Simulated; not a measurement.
Geometry (Å), basis def2-TZVPD:
```xyz
2

Ge     0.00000     0.00000    -1.54513
Te     0.00000     0.00000     0.95085
```

Output of a run of the program:

```
WARN dft: RAYON_NUM_THREADS=1 ignored (pool sized by the plan → 1); use --threads N
Functional definition: wB97X
integrals: 0.06 GiB planned
888 factors; their error is unknown
integrals: 0.09 GiB planned
187 factors; integrals over basis functions are off by at most 1.8e-4 eV
mean field: 0.50 GiB planned
mean field evaluation 1: about -63812.0650 eV, gradient 2.4e1 eV
mean field evaluation 2: about -63808.8926 eV, gradient 4.4e1 eV
mean field evaluation 4: about -63814.0311 eV, gradient 6.6e-1 eV
mean field evaluation 8: about -63814.2870 eV, gradient 1.2e-1 eV
mean field evaluation 16: about -63814.2870 eV, gradient 8.7e-5 eV
mean field -63814.28700940 eV, -2345.1317927180 hartree, gradient 8.7e-5 eV, S^2 0.000000; 0 other end points of the search recorded, 0 dependent functions left out
reference -63814.28698242 eV, -2345.1317917266 hartree; 28, 28 occupied and 85, 85 virtual orbitals, 888 factors
Total energy: -63814.28698242 eV, -2345.1317917266 hartree
```

Task: Write an input that produces this run.

Result: Several could match; the one computed here: 
Input:
```yaml
crystal:
  periodic: [false, false, false]
  atoms:
    - {symbol: Ge, position_ang: [-0.00000000, -0.00000000, -1.54512964]}
    - {symbol: Te, position_ang: [0.00000000, 0.00000000, 0.95084901]}
basis:
  gaussian:
    orbitals: def2-TZVPD
hamiltonian:
  xc: {name: wB97X}
```
